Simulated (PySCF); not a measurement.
Species: C4H13AsSi.
SMILES: `CC(C)(C)[AsH][SiH3]`

Torsions of this conformer, `[CH3:1][C:2]([CH3:3])([CH3:4])[AsH:5][SiH3:6]`: C1–C2–As5–Si6 44°.

The closed-shell ground state was solved at several levels (PySCF, density fitting, gas phase). Isolated species at its PBE0-D3(BJ)/def2-SVP geometry, gas phase. Relativistic effects, spin–orbit coupling among them, are left out although an element past zinc is present.

| level | basis functions | total energy (Eh) | HOMO (eV) | LUMO (eV) | gap (eV) | dipole (D) |
| --- | --- | --- | --- | --- | --- | --- |
| CAM-B3LYP/def2-SVPD | 246 | -2685.1675 | -8.10 | 0.94 | 9.04 | 1.26 |
| KT2/pcSseg-1 | 198 | -2699.6283 | -5.94 | -0.82 | 5.12 | 1.31 |

**Question.** Estimate the row for PBE0/pcSseg-1, a basis of 198 functions; the other rows only guide the guess.

**Answer.** Total energy -2684.7577 Eh, HOMO -6.92 eV, LUMO 0.16 eV, gap 7.08 eV, dipole 1.37 D.

**Question.** Over all these levels, which gives the widest orbital gap and which the narrowest?

**Answer.** CAM-B3LYP/def2-SVPD (range-separated hybrid) has the widest, 9.04 eV, and KT2/pcSseg-1 (GGA) the narrowest, 5.12 eV. Functional and basis both differ between the two, so the spread mixes both effects.

**Question.** How far do the dipole and the HOMO energy spread over the levels?

**Answer.** The dipole runs from 1.26 to 1.37 D (mean 1.32 D) and the HOMO from -8.10 to -5.94 eV.

Wall times with 19 atoms in the input: PBE0/pcSseg-1 NMR shielding, 31 s; KT2/pcSseg-1 NMR shielding, 38 s; TDDFT CAM-B3LYP/def2-SVPD, 3.6 min. They ran on one thread of Arm Neoverse V2. The times give a sense of scale, and aren't a controlled comparison. The hosts were shared, so the times are rough.
